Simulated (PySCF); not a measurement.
The same groups moved round the core (norbornane formyl+boryl). All species are isolated molecules in the gas phase. One relaxed conformer stands for each flexible species; it need not be the lowest. Strings in code marks are SMILES.

All values below come from PBE0-D4/def2-TZVP // PBE0-D4/def2-SVP in PySCF. All candidates: neutral, multiplicity 1. Excitations are Tamm–Dancoff values on a coarser integration grid. The basis has no diffuse functions, so Rydberg states are missing or too high.

```json
{
  "T1 excitation (TDA)": "3.79 eV",
  "LUMO": "-1.47 eV",
  "HOMO": "-7.23 eV"
}
```

Task: Identify which member has these values.
(A) `B[C@@]12CC[C@@H](C1)[C@@H](C=O)C2`
(B) `B[C@@]1(C=O)C[C@@H]2CC[C@H]1C2`
(C) `B[C@]12CC[C@](C=O)(CC1)C2`
(D) `B[C@@H]1[C@H]2CC[C@]1(C=O)CC2`

Result: B, `B[C@@]1(C=O)C[C@@H]2CC[C@H]1C2`. The others give `B[C@@H]1[C@H]2CC[C@]1(C=O)CC2`: 3.62 eV, -1.58 eV, -7.27 eV; `B[C@]12CC[C@](C=O)(CC1)C2`: 3.56 eV, -1.60 eV, -7.35 eV; `B[C@@]12CC[C@@H](C1)[C@@H](C=O)C2`: 3.71 eV, -1.27 eV, -7.43 eV
